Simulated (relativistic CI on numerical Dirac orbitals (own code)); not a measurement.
Computed by Dirac equation for one electron, model QED (radiative potential, 1s self-energy scaled to tabulated hydrogen-like ionisation energies) (own radial code, finite nucleus).

CI space: 1s, 2s, 2p, 3s, 3p, 3d, 4s, 4p, 4d, 4f, 5s, 5p, 5d, 5f, 5g, 6s, 6p, 6d. Levels of other configurations are missing.

Outline of the computed level scheme of Lr CIII. Lowest level of each configuration: 1s 2S_1/2 at 0 eV; 2p 2P°_1/2 at 127458 eV; 2s 2S_1/2 at 127627 eV; 3p 2P°_1/2 at 153681 eV; 3s 2S_1/2 at 153731 eV; 3d 2D_3/2 at 156071 eV; 4p 2P°_1/2 at 162485 eV; 4s 2S_1/2 at 162505 eV; 4d 2D_3/2 at 163475 eV.

Some strong electric-dipole decays among the lowest 14 levels: 2p 2P°_1/2 → 1s 2S_1/2 (7.5e+16 s⁻¹); 2p 2P°_3/2 → 1s 2S_1/2 (5.9e+16 s⁻¹); 3p 2P°_3/2 → 1s 2S_1/2 (1.7e+16 s⁻¹); 3p 2P°_1/2 → 1s 2S_1/2 (1.5e+16 s⁻¹); 3d 2D_3/2 → 2p 2P°_1/2 (7.6e+15 s⁻¹); 4p 2P°_3/2 → 1s 2S_1/2 (7.1e+15 s⁻¹); 3d 2D_5/2 → 2p 2P°_3/2 (7.1e+15 s⁻¹); 4p 2P°_1/2 → 1s 2S_1/2 (5.5e+15 s⁻¹).

Time and hardware: a run of the calculation behind this took 1.5 s on one thread (processor not recorded).
